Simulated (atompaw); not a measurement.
# PBE PAW (atompaw) dataset for Sb (Z = 51), scalar-relativistic all-electron reference.

```
Element                 : antimony (Sb)
Generator               : atompaw 4.2.0.5
Type                    : PAW
Functional              : PBE
Relativity              : scalar-relativistic
Frozen core             : [Kr]
Valence charge          : 15
Reference configuration : 4d10 5s1.75 5p3.25
Partial waves           : 5s (bound); 5s channel at -0.4 Ry; 5p (bound); 5p channel at 0.45 Ry; 4d (bound); 4d channel at 1.65 Ry
Local potential         : troulliermartins scheme with l = 3 at 0 Ry, radius 2.05 bohr
Core correction         : smooth core density matched at 1.75 bohr
Augmentation charge     : besselshape compensation charge, radius 1.70 bohr; PAW radius 2.15 bohr; waves and projectors: bloechl
```

All-electron outer shells of the reference configuration (PBE, scalar-relativistic, ld1.x):

| shell | level (eV) | outermost node (bohr) | outermost maximum (bohr) |
| --- | --- | --- | --- |
| 4s | -149.21 | 0.39 | 0.73 |
| 4p | -102.16 | 0.39 | 0.76 |
| 4d | -33.86 | 0.38 | 0.84 |
| 5s | -13.04 | 0.95 | 1.90 |
| 5p | -4.98 | 1.04 | 2.32 |

Problem. Does the generator finish with these settings?

Solution. No. atompaw 4.2.0.5 stopped with "atompaw: The overlap operator has at least one negative eigenvalue!": the overlap operator built from these waves and projectors is not positive definite.

Cost: the atompaw run behind this lasted 5.5 s of wall time on one thread (processor not recorded).
